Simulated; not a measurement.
Program: an electronic-structure code.

The input (input.yaml):

```yaml
crystal:
  periodic: [false, false, false]
  atoms:
    - { symbol: Ge, position_ang: [-0.098286, 0.239166, -0.017366] }
    - { symbol: H, position_ang: [-0.075137, 0.543887, 1.506] }
    - { symbol: H, position_ang: [1.305278, 0.198108, -0.649995] }
    - { symbol: H, position_ang: [-1.011353, 1.285795, -0.731908] }
    - { symbol: O, position_ang: [-0.848775, -1.404275, -0.340093] }
    - { symbol: H, position_ang: [-1.823919, -1.360786, -0.361083] }
    - { symbol: O, position_ang: [1.217035, -2.282698, 1.196588] }
    - { symbol: H, position_ang: [0.413909, -2.367301, 0.628431] }
    - { symbol: H, position_ang: [0.826149, -2.215595, 2.090528] }
basis:
  gaussian: { orbitals: def2-SVP }
hamiltonian:
  xc: blyp
  dispersion: d4
neb:
  order_check: false
  images: 9
  f_tol: 0.05
  max_iterations: 8
  max_displacement: 0.5
  optimiser: lbfgs
  final_atoms:
    - { symbol: Ge, position_ang: [0.19220357, -0.25341333, -0.71825226] }
    - { symbol: H, position_ang: [-0.4351038, -1.55251562, 3.41171509] }
    - { symbol: H, position_ang: [0.96460742, -0.5064592, -2.03750042] }
    - { symbol: H, position_ang: [-0.09132116, 1.23119933, -0.37413185] }
    - { symbol: O, position_ang: [-1.31191703, -1.22809384, -0.92910985] }
    - { symbol: H, position_ang: [-1.90435562, -1.13473679, -0.15672568] }
    - { symbol: O, position_ang: [1.12025649, -0.83047323, 0.72899994] }
    - { symbol: H, position_ang: [1.41728894, -1.75493632, 0.61138648] }
    - { symbol: H, position_ang: [-0.04675781, -1.33427, 2.78472054] }
  initial_path:
    images:
      - { positions_ang: [[-0.098286, 0.239166, -0.017366], [-0.075137, 0.543887, 1.506], [1.305278, 0.198108, -0.649995], [-1.011353, 1.285795, -0.731908], [-0.848775, -1.404275, -0.340093], [-1.823919, -1.360786, -0.361083], [1.217035, -2.282698, 1.196588], [0.413909, -2.367301, 0.628431], [0.826149, -2.215595, 2.090528]] }
      - { positions_ang: [[-0.07866373, 0.1918869, -0.01265273], [-0.05543647, 0.43271629, 1.58599947], [1.3352017, 0.15829794, -0.62561867], [-0.95502336, 1.28371054, -0.68375509], [-0.84879296, -1.40991856, -0.38885042], [-1.71840658, -1.46898144, -0.25076498], [1.12729358, -2.18883417, 1.08434228], [0.35643151, -2.40461717, 0.5809331], [0.74229732, -1.95795933, 2.03146905]] }
      - { positions_ang: [[-0.05904147, 0.14460779, -0.00793946], [-0.03573593, 0.32154558, 1.66599894], [1.3651254, 0.11848788, -0.60124235], [-0.89869372, 1.28162608, -0.63560218], [-0.84881092, -1.41556212, -0.43760784], [-1.61289416, -1.57717688, -0.14044697], [1.03755216, -2.09497034, 0.97209657], [0.29895401, -2.44193334, 0.53343519], [0.65844564, -1.70032366, 1.9724101]] }
      - { positions_ang: [[-0.0394192, 0.09732869, -0.0032262], [-0.0160354, 0.21037487, 1.74599841], [1.39504909, 0.07867782, -0.57686602], [-0.84236409, 1.27954162, -0.58744927], [-0.84882888, -1.42120568, -0.48636526], [-1.50738174, -1.68537232, -0.03012895], [0.94781074, -2.00110651, 0.85985085], [0.24147652, -2.47924951, 0.48593729], [0.57459395, -1.44268799, 1.91335114]] }
      - { positions_ang: [[-0.01979694, 0.05004958, 0.00148707], [0.00366513, 0.09920416, 1.82599788], [1.42497279, 0.03886776, -0.55248969], [-0.78603445, 1.27745716, -0.53929636], [-0.84884684, -1.42684924, -0.53512268], [-1.40186932, -1.79356776, 0.08018907], [0.85806932, -1.90724268, 0.74760514], [0.18399902, -2.51656567, 0.43843939], [0.49074227, -1.18505232, 1.85429219]] }
      - { positions_ang: [[-0.00017467, 0.00277048, 0.00620034], [0.02336567, -0.01196655, 1.90599735], [1.45489649, -0.0009423, -0.52811337], [-0.72970481, 1.2753727, -0.49114345], [-0.8488648, -1.43249279, -0.58388011], [-1.2963569, -1.9017632, 0.19050708], [0.7683279, -1.81337885, 0.63535942], [0.12652153, -2.55388184, 0.39094148], [0.40689059, -0.92741665, 1.79523324]] }
      - { positions_ang: [[0.03830098, -0.04846628, -0.13869018], [-0.06832823, -0.32007636, 2.2071409], [1.35683868, -0.10204568, -0.82999078], [-0.60202808, 1.26653803, -0.46774113], [-0.94147525, -1.391613, -0.65292605], [-1.41795665, -1.74835792, 0.12106053], [0.83871362, -1.61679772, 0.65408753], [0.38467501, -2.39409274, 0.43503048], [0.31616091, -1.00878732, 1.9931307]] }
      - { positions_ang: [[0.07677663, -0.09970304, -0.2835807], [-0.16002212, -0.62818618, 2.50828445], [1.25878086, -0.20314906, -1.13186819], [-0.47435135, 1.25770335, -0.44433881], [-1.03408569, -1.35073321, -0.721972], [-1.53955639, -1.59495264, 0.05161398], [0.90909934, -1.4202166, 0.67281563], [0.64282849, -2.23430363, 0.47911948], [0.22543123, -1.09015799, 2.19102816]] }
      - { positions_ang: [[0.11525227, -0.15093981, -0.42847122], [-0.25171601, -0.93629599, 2.80942799], [1.16072305, -0.30425244, -1.4337456], [-0.34667462, 1.24886868, -0.42093649], [-1.12669614, -1.30985342, -0.79101795], [-1.66115613, -1.44154736, -0.01783258], [0.97948505, -1.22363547, 0.69154374], [0.90098197, -2.07451453, 0.52320848], [0.13470155, -1.17152866, 2.38892562]] }
      - { positions_ang: [[0.15372792, -0.20217657, -0.57336174], [-0.34340991, -1.24440581, 3.11057154], [1.06266523, -0.40535582, -1.73562301], [-0.21899789, 1.240034, -0.39753417], [-1.21930658, -1.26897363, -0.8600639], [-1.78275587, -1.28814208, -0.08727913], [1.04987077, -1.02705435, 0.71027184], [1.15913546, -1.91472542, 0.56729748], [0.04397187, -1.25289933, 2.58682308]] }
      - { positions_ang: [[0.19220357, -0.25341333, -0.71825226], [-0.4351038, -1.55251562, 3.41171509], [0.96460742, -0.5064592, -2.03750042], [-0.09132116, 1.23119933, -0.37413185], [-1.31191703, -1.22809384, -0.92910985], [-1.90435562, -1.13473679, -0.15672568], [1.12025649, -0.83047323, 0.72899994], [1.41728894, -1.75493632, 0.61138648], [-0.04675781, -1.33427, 2.78472054]] }
  n_images: 5
```

Command:

```bash
$ dft run input.yaml --threads 2 --pin off --max-ram 3072MiB --backend cpu --events-out ev --progress --plain --runs-dir out
```

Q: Does this input run?

A: The input was rejected before any iteration.

```
Error: YAML parse error: error: line 48 column 3: unknown field `n_images`, expected one of images, spring, climbing, order_check, relax_end_points, f_tol, exx_force_gate, max_iterations, max_displacement, density_extrapolation, optimiser, initial_path, freeze_fraction, magnetization_jump, magnetization_bend, levels_near_fermi, parallel_images, constraints, final_atoms
  --> <input>:48:3
   |
46 |       - { positions_ang: [[0.15372792, -0.20217657, -0.57336174], […
47 |       - { positions_ang: [[0.19220357, -0.25341333, -0.71825226], […
48 |   n_images: 5
   |   ^ unknown field `n_images`, expected one of images, spring, climbing, order_check, relax_end_points, f_tol, exx_force_gate, max_iterations, max_displacement, density_extrapolation, optimiser, initial_path, freeze_fraction, magnetization_jump, magnetization_bend, levels_near_fermi, parallel_images, constraints, final_atoms
```

Cost: the BLYP-D4/def2-SVP path search behind this (9 atoms in its input) lasted 0.02 s of wall time on 2 threads of Arm Neoverse V1. The host was shared with other jobs. The program was a development build.
